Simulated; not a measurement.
Mulliken charges of CH3BrO2Zn, SMILES `OC[O][Zn][Br]` from ωB97M-V/def2-TZVPP (PBE0-D4/def2-TZVP geometry).

| atom | x (Å) | y (Å) | z (Å) | charge (e) |
| --- | --- | --- | --- | --- |
| O1 | 0.064 | 0.661 | 0.726 | -0.340 |
| C2 | 0.615 | -0.677 | 0.527 | 0.165 |
| O3 | 0.396 | -0.991 | -0.773 | -0.498 |
| Zn4 | -0.585 | 0.429 | -1.396 | 0.565 |
| Br5 | -1.822 | 1.847 | -2.603 | -0.290 |
| H6 | -0.464 | 0.713 | 1.528 | 0.204 |
| H7 | 1.685 | -0.622 | 0.766 | 0.104 |
| H8 | 0.110 | -1.361 | 1.226 | 0.090 |

**Question.** By hand: the dipole of these point charges (1 e Å = 4.8032 D).

**Answer.** Σ q r = (0.171, -0.178, 0.693) e Å, of length 0.736 e Å = 3.54 D.

**Question.** How does the dipole of the full density compare? (Estimate.)

**Answer.** Computed: (0.051, -0.112, 0.727) e Å, 3.54 D; the point charges give 1.00 times that, at 11° from its direction.

Point charges leave out the atoms' own dipoles, such as those of lone pairs, and Mulliken's split depends on the basis, so the close match here is no proof of good charges.

Wall-clock times of runs on this molecule (8 atoms): PBE0-D4/def2-TZVPP single point, 6 s; B97M-V/def2-TZVPP single point, 15 s; PBE0-D4/def2-TZVP relaxation, 2.1 min; PBE0-D4/def2-TZVP vibrational analysis, 3.6 min. They ran on 4 threads of Arm Neoverse V1. The hosts were shared, and the program was a development build.
